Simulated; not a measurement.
Two structures, one formula

The two ends of one reaction step of C3H8Si, closed shell (PBE0-D4/def2-TZVP).

A:

```xyz
12
angstrom
Si -1.0674 0.8215 1.1365
C 0.6762 -1.3742 -0.6065
H -2.2067 -0.0625 0.7643
H -1.6142 2.1452 1.5351
H -0.4021 0.2145 2.3227
C 0.1199 1.0572 -0.2806
C 0.7708 0.0797 -0.9120
H -0.0102 -1.5839 0.2166
H 0.3352 -1.9329 -1.4839
H 1.6586 -1.7782 -0.3411
H 0.2970 2.0755 -0.6206
H 1.4429 0.3384 -1.7305
```

B:

```xyz
12
angstrom
Si -1.1315 -0.0029 1.1703
C -0.2875 -1.4939 0.4259
H -1.8635 0.7703 0.1298
H -2.1100 -0.4090 2.2159
H -0.1386 0.9093 1.8024
C 1.1523 1.7626 -1.2774
C 1.7827 1.0473 -2.0014
H 0.2491 -2.0588 1.1913
H -1.0168 -2.1597 -0.0410
H 0.4283 -1.1773 -0.3352
H 0.5909 2.3983 -0.6332
H 2.3445 0.4141 -2.6474
```

Computed with an electronic-structure code (basis: def2-TZVPP); correlated methods freeze the cores. B3LYP uses VWN-RPA correlation.

(1) Which structure is lower at CCSD(T), and by how much? (Judge from chemistry; the value comes from the calculation.)

T1 diagnostic: at most 0.012.

## Answers

(1) By the calculation: A, by 1.524 eV (electronic energy, against the other). By their contacts, A is C₃H₈Si (CC=C[SiH3]) and B is a complex of CH₆Si ([CH3][SiH3]) + C₂H₂ (C#C).

All methods give the same order:

```tsv
method	E(B) − E(A) (eV)
SPW92	2.067
PBE-D4	1.741
BLYP-D4	1.516
r2SCAN-D4	1.714
B97M-V	1.673
PBE0-D4	1.819
B3LYP-D4	1.598
r2SCAN0-D4	1.779
BHLYP-D4	1.674
CAM-B3LYP-D4	1.625
wB97X-V	1.683
wB97M-V	1.586
B2PLYP	1.491
PBE-QIDH	1.741
RPA on PBE	1.506
HF	1.429
MP2	1.495
CCSD	1.517
CCSD(T)	1.524
```

Labels in which every atom is bracketed show which atoms are joined, not bond orders.

For scale, one of the runs: CCSD(T)/def2-TZVPP, 247 basis functions (an equivalent command: `dft run in.yaml --threads 4`). Time: 95 s of wall clock on 4 CPU threads; the host was shared. Peak host memory: 5 GiB.
